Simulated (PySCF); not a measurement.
Heteroatom series: isoheterole (benzo[c]). Gas-phase values, no solvent. Strings in code marks are SMILES.

Level of theory: PBE-D3(BJ)/def2-TZVP // PBE-D3(BJ)/def2-SVP run with PySCF. Excitations are Tamm–Dancoff values on a coarser integration grid. The basis has no diffuse functions, so Rydberg states are missing or too high.

```json
[
 {"species": "E = S (`c12c(cccc1)csc2`)", "LUMO (eV)": "-2.36", "S1 excitation (TDA) (eV)": "3.64", "S1–T1 gap (TDA) (eV)": "1.43", "S1 oscillator strength": "0.075"},
 {"species": "E = [Te] (`c1ccc2c[te]cc2c1`)", "LUMO (eV)": "-2.53", "S1 excitation (TDA) (eV)": "3.26", "S1–T1 gap (TDA) (eV)": "1.37", "S1 oscillator strength": "0.001"},
 {"species": "E = C (`C1=c2ccccc2=CC1`)", "LUMO (eV)": "-2.65", "S1 excitation (TDA) (eV)": "3.06", "S1–T1 gap (TDA) (eV)": "1.60", "S1 oscillator strength": "0.083"},
 {"species": "E = [SiH2] (`c1ccc2=C[SiH2]C=c2c1`)", "LUMO (eV)": "-3.34", "S1 excitation (TDA) (eV)": "2.62", "S1–T1 gap (TDA) (eV)": "1.48", "S1 oscillator strength": "0.071"},
 {"species": "E = [GeH2] (`[GeH2]1[CH]=c2ccccc2=[CH]1`)", "LUMO (eV)": "-3.20", "S1 excitation (TDA) (eV)": "2.71", "S1–T1 gap (TDA) (eV)": "1.51", "S1 oscillator strength": "0.074"},
 {"species": "E = C(=O) (`O=C1C=c2ccccc2=C1`)", "LUMO (eV)": "-4.36", "S1 excitation (TDA) (eV)": "1.41", "S1–T1 gap (TDA) (eV)": "0.91", "S1 oscillator strength": "0.013"},
 {"species": "E = S(=O)(=O) (`c1cccc2=CS(C=c12)(=O)=O`)", "LUMO (eV)": "-4.11", "S1 excitation (TDA) (eV)": "2.32", "S1–T1 gap (TDA) (eV)": "1.28", "S1 oscillator strength": "0.038"},
 {"species": "E = C(=C) (`C=C1C=c2ccccc2=C1`)", "LUMO (eV)": "-3.47", "S1 excitation (TDA) (eV)": "1.70", "S1–T1 gap (TDA) (eV)": "0.90", "S1 oscillator strength": "0.016"},
 {"species": "E = [Si](C)(C) (`C[Si]1(C)C=c2ccccc2=C1`)", "LUMO (eV)": "-3.11", "S1 excitation (TDA) (eV)": "2.62", "S1–T1 gap (TDA) (eV)": "1.49", "S1 oscillator strength": "0.069"},
 {"species": "E = C(C)(C) (`c1cccc2=CC(C)(C=c12)C`)", "LUMO (eV)": "-2.69", "S1 excitation (TDA) (eV)": "2.92", "S1–T1 gap (TDA) (eV)": "1.56", "S1 oscillator strength": "0.068"},
 {"species": "E = C(=S) (`c1cccc2=CC(C=c12)=S`)", "LUMO (eV)": "-4.65", "S1 excitation (TDA) (eV)": "0.75", "S1–T1 gap (TDA) (eV)": "0.57", "S1 oscillator strength": "0.002"},
 {"species": "E = B(C) (`CB1C=c2ccccc2=C1`)", "LUMO (eV)": "-3.98", "S1 excitation (TDA) (eV)": "1.25", "S1–T1 gap (TDA) (eV)": "0.93", "S1 oscillator strength": "0.013"}
]
```
